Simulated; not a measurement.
Ionisation ladder of nobelium, from No I to No XXII. Each ion is in the ground configuration listed by NIST, and IE = E(next ion) - E(this ion). All-electron calculation, non-relativistic Kohn-Sham, TPSS, spin-polarised, spherical densities, point nucleus; open shells are filled with parallel spins first (spin-orbit coupling, left out, can overturn this in heavy ions); meta-GGA in the generalised Kohn-Sham scheme; relativity is left out, which matters for an element this heavy. Program: a radial shooting solver on a logarithmic mesh with Libxc functionals.

No I: configuration [Rn] 5f14 7s2; E (hartree) -32793.7752; IE, Delta-SCF (eV) 5.349; -e(HOMO) (eV) 3.373; HOMO 7s; <r> HOMO (bohr) 4.63; IE, NIST (eV) 6.626; kind exp.; error (eV) -1.277
No II: configuration [Rn] 5f14 7s1; E (hartree) -32793.5787; IE, Delta-SCF (eV) 10.370; -e(HOMO) (eV) 8.130; HOMO 7s up; <r> HOMO (bohr) 4.14; IE, NIST (eV) 12.93; kind theory; error (eV) -2.560
No III: configuration [Rn] 5f14; E (hartree) -32793.1976; IE, Delta-SCF (eV) 37.004; -e(HOMO) (eV) 28.784; HOMO 5f; <r> HOMO (bohr) 0.969; IE, NIST (eV) 25.8; kind semi-emp.; error (eV) +11.204
No IV: configuration [Rn] 5f13; E (hartree) -32791.8377; IE, Delta-SCF (eV) 54.331; -e(HOMO) (eV) 45.455; HOMO 5f down; <r> HOMO (bohr) 0.942; IE, NIST (eV) 41.5; kind semi-emp.; error (eV) +12.831
No V: configuration [Rn] 5f12; E (hartree) -32789.8411; IE, Delta-SCF (eV) 72.847; -e(HOMO) (eV) 63.404; HOMO 5f down; <r> HOMO (bohr) 0.918; IE, NIST (eV) 60; kind theory; error (eV) +12.847
No VI: configuration [Rn] 5f11; E (hartree) -32787.1640; IE, Delta-SCF (eV) 92.412; -e(HOMO) (eV) 80.097; HOMO 6p down; <r> HOMO (bohr) 1.51; IE, NIST (eV) 74; kind theory; error (eV) +18.412
No VII: configuration [Rn] 5f10; E (hartree) -32783.7679; IE, Delta-SCF (eV) 112.92; -e(HOMO) (eV) 96.122; HOMO 6p down; <r> HOMO (bohr) 1.47; IE, NIST (eV) 97; kind theory; error (eV) +15.9
No VIII: configuration [Rn] 5f9; E (hartree) -32779.6183; IE, Delta-SCF (eV) 134.27; -e(HOMO) (eV) 112.80; HOMO 6p down; <r> HOMO (bohr) 1.43; IE, NIST (eV) 119; kind theory; error (eV) +15.3
No IX: configuration [Rn] 5f8; E (hartree) -32774.6838; IE, Delta-SCF (eV) 156.41; -e(HOMO) (eV) 130.10; HOMO 6p down; <r> HOMO (bohr) 1.40; IE, NIST (eV) 140; kind theory; error (eV) +16.4
No X: configuration [Rn] 5f7; E (hartree) -32768.9358; IE, Delta-SCF (eV) 185.84; -e(HOMO) (eV) 147.98; HOMO 6p down; <r> HOMO (bohr) 1.37; IE, NIST (eV) 170; kind theory; error (eV) +15.8
No XI: configuration [Rn] 5f6; E (hartree) -32762.1062; IE, Delta-SCF (eV) 209.96; -e(HOMO) (eV) 166.82; HOMO 6p down; <r> HOMO (bohr) 1.34; IE, NIST (eV) 187; kind theory; error (eV) +23.0
No XII: configuration [Rn] 5f5; E (hartree) -32754.3903; IE, Delta-SCF (eV) 234.75; -e(HOMO) (eV) 186.21; HOMO 6p down; <r> HOMO (bohr) 1.31; IE, NIST (eV) 216; kind theory; error (eV) +18.8
No XIII: configuration [Rn] 5f4; E (hartree) -32745.7633; IE, Delta-SCF (eV) 93.103; -e(HOMO) (eV) 206.11; HOMO 6p down; <r> HOMO (bohr) 1.28; IE, NIST (eV) 246; kind theory; error (eV) -152.897
No XIV: configuration [Hg] 5f7 6p2; E (hartree) -32742.3418; IE, Delta-SCF (eV) 226.95; -e(HOMO) (eV) 218.54; HOMO 6p up; <r> HOMO (bohr) 1.28; IE, NIST (eV) 267; kind theory; error (eV) -40.1
No XV: configuration [Hg] 5f7 6p1; E (hartree) -32734.0015; IE, Delta-SCF (eV) 243.79; -e(HOMO) (eV) 235.37; HOMO 6p up; <r> HOMO (bohr) 1.27; IE, NIST (eV) 285; kind theory; error (eV) -41.2
No XVI: configuration [Hg] 5f7; E (hartree) -32725.0426; IE, Delta-SCF (eV) 305.17; -e(HOMO) (eV) 273.12; HOMO 6s down; <r> HOMO (bohr) 1.21; IE, NIST (eV) 312; kind theory; error (eV) -6.8
No XVII: configuration [Hg] 5f6; E (hartree) -32713.8278; IE, Delta-SCF (eV) 332.23; -e(HOMO) (eV) 295.05; HOMO 6s down; <r> HOMO (bohr) 1.19; IE, NIST (eV) 341; kind theory; error (eV) -8.8
No XVIII: configuration [Hg] 5f5; E (hartree) -32701.6185; IE, Delta-SCF (eV) 359.88; -e(HOMO) (eV) 317.42; HOMO 6s down; <r> HOMO (bohr) 1.17; IE, NIST (eV) 367; kind theory; error (eV) -7.1
No XIX: configuration [Hg] 5f4; E (hartree) -32688.3930; IE, Delta-SCF (eV) 388.10; -e(HOMO) (eV) 340.23; HOMO 6s down; <r> HOMO (bohr) 1.15; IE, NIST (eV) 394; kind theory; error (eV) -5.9
No XX: configuration [Hg] 5f3; E (hartree) -32674.1306; IE, Delta-SCF (eV) 416.85; -e(HOMO) (eV) 363.47; HOMO 6s down; <r> HOMO (bohr) 1.13; IE, NIST (eV) 422; kind theory; error (eV) -5.1
No XXI: configuration [Hg] 5f2; E (hartree) -32658.8117; IE, Delta-SCF (eV) 446.12; -e(HOMO) (eV) 387.13; HOMO 6s down; <r> HOMO (bohr) 1.12; IE, NIST (eV) 448; kind theory; error (eV) -1.9
No XXII: configuration [Hg] 5f1; E (hartree) -32642.4171; IE, Delta-SCF (eV) 475.88; -e(HOMO) (eV) 411.20; HOMO 6s down; <r> HOMO (bohr) 1.10; IE, NIST (eV) 475; kind theory; error (eV) +0.9

Reference values: NIST Atomic Spectra Database (exp. = measured, semi-emp. = semi-empirical, theory = theoretical value adopted there). The ionisation energy per charge of the ion left behind rises most, in proportion, at No III ([Rn] 5f14), from 5.185 to 12.335 eV. Against the entries that are not theoretical the mean signed error is +18.4 % and the largest +43.4 %. Relativity is left out here, which matters for elements this heavy. Open shells are spherical and high-spin; term and fine-structure splittings are not resolved. Where the value falls from one ion to the next, the NIST configurations are not the lowest of this model.

Time and hardware: 23 timed runs behind this took 0.25 to 5.5 s of wall time each (median 0.34 s), on one thread (processor not recorded).
